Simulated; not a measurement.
Coupled-cluster diagnostics for Ga2H4⁻.

Geometry of the doublet (PBE0-D4/def2-TZVPD):

```tsv
atom	x (Å)	y (Å)	z (Å)
Ga1	1.057	0.257	0.481
Ga2	-1.058	-0.252	-0.480
H3	1.909	-0.754	1.395
H4	-1.915	0.750	-1.398
H5	-1.821	-1.654	-0.298
H6	1.829	1.654	0.301
```

Correlated methods freeze 18 core orbitals; core or outer-core shells of Ga are correlated, in sets that lack core-valence functions. The structure comes from a short search, and lower isomers may exist.

Estimate the CCSD(T) correlation energy, the shares of MP2 and (T), T1 and the reference's ⟨S²⟩ for: charge -1, doublet, own geometry in def2-TZVPD; and the rough time on 4 threads of Arm Neoverse V1 on a shared host.


| state | basis | correlation (eV) | MP2 share (%) | (T) share (%) | T1 | ⟨S²⟩ (pure) | wall time |
| --- | --- | --- | --- | --- | --- | --- | --- |
| charge -1, doublet, own geometry | def2-TZVPD | -13.951 | 92.6 | 3.9 | 0.015 | 0.76 (0.75) | 52 s |
Customary marks for T1 are 0.02 (closed shells), 0.045 (open shells) and about 0.05 (3d metals). T1 stays under 0.02 throughout.
